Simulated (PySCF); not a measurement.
**Structure revision by computed shifts**

A compound C6H11NOSi gives the data below (simulated from a calculation) and was assigned the structure `CCCc1cnoc1[SiH3]`.

¹³C{¹H} NMR (computed): δ 135.5 (C), 126.6 (CH), 119.0 (C), 17.2 (CH3), 8.7 (CH2), 6.4 (CH3).

¹H NMR (600 MHz, computed): δ 5.55 (q, 1H), 4.86 (t, 2H), 2.13 (d, 3H), 1.22 (m, 2H), 0.98 (t, 3H).

Theoretical values (PySCF 2.14.0 with density-fitted response routines): shielding tensors at PBE0/pcSseg-1 (GIAO), structure optimised with GFN2-xTB. Single conformer, non-relativistic, no solvent, equivalent nuclei averaged.

Scale: ¹H, ¹³C against TMS (reference shieldings calculated alike).

Q: Compare with the shifts computed for the proposed structure, pairing carbons in order of shift.

A: Numbering as in the mapped SMILES `[CH3:1][CH2:2][CH2:3][c:4]1[cH:5][n:6][o:7][c:8]1[SiH3:9]`. Each H is labelled by its parent atom.

```csv
atom,computed for proposal,given list,difference
C8,169.1,135.5,+33.6
C5,155.9,126.6,+29.3
C4,139.0,119.0,+20.0
C2,30.0,17.2,+12.8
C3,28.8,8.7,+20.1
C1,14.3,6.4,+7.9
```

The rms difference is 22.4 ppm and the largest +33.6 ppm at C8 (substituted aromatic carbon next to the ring oxygen). The carbon types in order of shift don't match either: C, CH, C, CH2, CH2, CH3 for the proposal against C, CH, C, CH3, CH2, CH3 in the data. The proposal doesn't fit.

Q: Which isomer fits?

A: SMILES C/C=C(\C#N)O[SiH2]CC.

Carbon types of the structure: 2 × C, 1 × CH, 1 × CH2, 2 × CH3, leaving 2 H on heteroatoms. δC 135.5: alkene carbon bearing oxygen; an sp2 carbon further deshielded by the attached heteroatom. δC 126.6: β carbon of an enol-ether or enamine type C=C. δC 119.0: nitrile carbon; typical of a nitrile. δH 5.55: hydrogen on a β carbon of an enol-ether or enamine type C=C; attached to an sp2 carbon and in the plane of the double bond.

Other isomers checked: CO/C(=C/[SiH2]C)CC#N (rms 25.8 ppm); CC(C)O[SiH2]/C=C/C#N (rms 26.2 ppm).

This is the structure that produced the data.

Shifts are as computed. Against solution values, carbons near 30 ppm lie about +3 ppm off and those near 130 ppm about +5 ppm. Of 1309 compounds with measured shifts, 239 miss one by over three times the rms of a fit or turn the order of signals round; such compounds aren't used in these exercises. Multiplicities follow the n + 1 count of equivalent neighbours, as no J values were calculated; m marks all less simple cases, F and P coupling included.

Time and hardware: 4 timed runs behind this (PBE0/pcSseg-1 NMR shielding; inputs of 20 atoms) needed 30 to 85 s of wall time each, on one thread of Arm Neoverse N1 or Intel Xeon 6975P-C. The hosts were shared with other jobs.
